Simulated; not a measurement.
Values are calculated unless marked as measured or tabulated.
The radium ion Ra9+ is in [Xe] 4f14 5d10 6s1. Level of theory: Dirac Kohn-Sham, BLYP, spin-unpolarised, spherical densities, finite nucleus; Fermi nuclear charge, rms radius of each element as measured or else 0.836 A^(1/3) + 0.57 fm (a radial shooting solver on a logarithmic mesh with Libxc functionals). Sub-shells are occupied by j as written (lower j first in brackets). One electron is removed from 6s1/2, 5d5/2, 5d3/2, 5p3/2 in turn, with full relaxation. Which removal costs least, and what does each cost?

Answer. 6s1/2 143.15 eV; 5d5/2 188.16 eV; 5d3/2 194.27 eV; 5p3/2 273.53 eV. The 6s1/2 electron leaves first.

Time and hardware: 5 timed runs behind this took 0.12 to 0.16 s of wall time each (median 0.12 s), on one thread (processor not recorded).
